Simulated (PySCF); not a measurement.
C₂H₂Cl (SMILES C=[C]Cl), doublet, at a GFN2-xTB geometry.

The PySCF input:
```python
from pyscf import gto, scf, dft

mol = gto.Mole()
mol.atom = '''
    C     0.102105    0.675208    0.004852
    C     1.347315    1.045071    0.011872
    Cl   -0.734862   -0.751237   -0.007677
    H     2.192663    0.358067    0.010416
    H     1.603463    2.091291    0.019749
'''
mol.basis = 'pcseg-1'
mol.charge = 0
mol.spin = 1
mol.verbose = 4
mol.build()

mf = dft.UKS(mol)
mf.xc = 'lc_wpbe'
mf.kernel()
```

Task: What does this run give for the <S^2>, number of basis functions, HOMO energy, nuclear repulsion energy?

Result: 
```
Quantity                       Result
-------------------------  ----------
<S^2>                           0.768
number of basis functions          56
HOMO energy                  -9.88 eV
nuclear repulsion energy   81.4374 Eh
```

These values belong to the state on which the SCF converged, which isn't shown to be the lowest.
